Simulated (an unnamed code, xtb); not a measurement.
## Two structures of CH3BrSiZn

We compare a, a singlet given by its coordinates, with b, `C=[SiH][Zn][Br]`, a singlet. Both are isolated molecules in the gas phase, relaxed with PBE0-D3(BJ)/def2-SVP.

a (Å):

```xyz
7

C    -2.2913    0.8563   -1.4824
Br   -0.8069    0.1527    1.2695
Si   -0.9954   -0.4413   -0.9442
Zn   -2.5565   -2.5245   -0.6341
H    -2.6802    0.6343   -2.4898
H    -1.7594    1.8241   -1.5354
H    -3.1321    0.9901   -0.7853
```

Close contacts (Å): C1–Si3 1.91, Br2–Si3 2.30, Si3–Zn4 2.62, C1–H5 1.10, C1–H6 1.11, C1–H7 1.10.

b (Å):

```yaml
atoms:
  - { symbol: C, position_ang: [1.1681, 1.9390, 1.6667] }
  - { symbol: Br, position_ang: [-4.1492, 3.8168, 1.1124] }
  - { symbol: Si, position_ang: [0.0875, 2.2471, 0.3636] }
  - { symbol: Zn, position_ang: [-2.0719, 3.0464, 0.7275] }
  - { symbol: H, position_ang: [2.1854, 1.5631, 1.5154] }
  - { symbol: H, position_ang: [0.8841, 2.1065, 2.7101] }
  - { symbol: H, position_ang: [0.5698, 1.9868, -1.0249] }
```

Energies in hartree; the thermal terms are from PBE0-D3(BJ)/def2-SVP harmonic frequencies (ideal gas, rigid rotor, one conformer each, 298.15 K, 1 atm) and include the zero-point energy:

```
                               a            b
E, CCSD(T)/def2-SVP  −4678.948771  −4678.959907
    E, MP2/def2-SVP  −4678.914159  −4678.930945
  E, MP2/def2-TZVPP  −4680.188934  −4680.194265
  zero-point energy      0.037732      0.034526
       H(298 K) − E      0.045501      0.042261
       G(298 K) − E      0.003889      0.001337
```

Q: Correct the CCSD(T) difference for the basis set by the MP2 change, then work out ΔE, ΔE₀, ΔH and ΔG for a → b in kJ/mol (1 Eh = 2625.50 kJ/mol) and the equilibrium ratio [b]/[a].

A: 1. Differences b − a: CCSD(T) −0.011136, MP2 in the small set −0.016786, MP2 in the large set −0.005331 Eh.
2. ΔE = −0.011136 + (−0.005331 − (−0.016786)) = +0.000319 Eh = +0.84 kJ/mol.
3. ΔE₀ = ΔE + ΔZPE = +0.000319 + (−0.003206) Eh = −7.58 kJ/mol.
4. ΔH = ΔE + (−0.003240) Eh = −7.67 kJ/mol.
5. ΔG = ΔE + (−0.002552) Eh = −5.86 kJ/mol, so ΔS = (ΔH − ΔG)/T = −6.1 J/(mol K).
6. kT = 0.9442 mEh, so K = [b]/[a] = exp(−ΔG/kT) = exp(+2.36) ≈ 11.

The sums favour b, but ΔE leans on the basis-set step (CCSD(T) alone has the other sign or is under 1 kcal/mol), so the order isn't settled. An error of 4 kJ/mol in ΔG would change K by a factor of 5. The basis-set step is large, which makes the value less sure. Mirror images and further conformers aren't counted.

Other levels gave ΔE = −5.6 (PBE0-D3(BJ)/def2-SVP); −35.7 (HF/def2-SVP); −44.1 (MP2/def2-SVP); −29.2 (CCSD(T)/def2-SVP) kJ/mol. The correlated steps freeze 20 core orbitals; the filled d shell of Br is correlated; the last core shell of Zn is correlated, in a basis made for valence electrons. Programs: unnamed code.

The unnamed code was a development build.
